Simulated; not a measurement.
All-electron atom: Mg V in [He] 2s2 2p4. Calculated with a radial shooting solver on a logarithmic mesh with Libxc functionals: non-relativistic Kohn-Sham, r2SCAN, spin-polarised, spherical densities, point nucleus; open shells are filled with parallel spins first; meta-GGA in the generalised Kohn-Sham scheme.

Unscreened Slater integrals over Kohn-Sham orbitals (hartree). They are taken over the spin-up orbitals.

F0(2p,2p): 1.5266
F2(2p,2p): 0.71007
F0(2p,2s): 1.4535
G1(2p,2s): 0.86826
F0(2p,1s): 2.1287
G1(2p,1s): 0.29621
F0(2s,2s): 1.4052
F0(2s,1s): 1.9807
G0(2s,1s): 0.16586
F0(1s,1s): 7.1918

Derived for the open shells (J is the average intra-shell exchange parameter used in DFT+U). 2p: J = F2/5 = 0.1420 hartree; in LS coupling 1D lies 6 F2/25 = 0.1704 hartree above 3P.

Time and hardware: the calculation behind this took 0.07 s of wall time on one thread (processor not recorded).
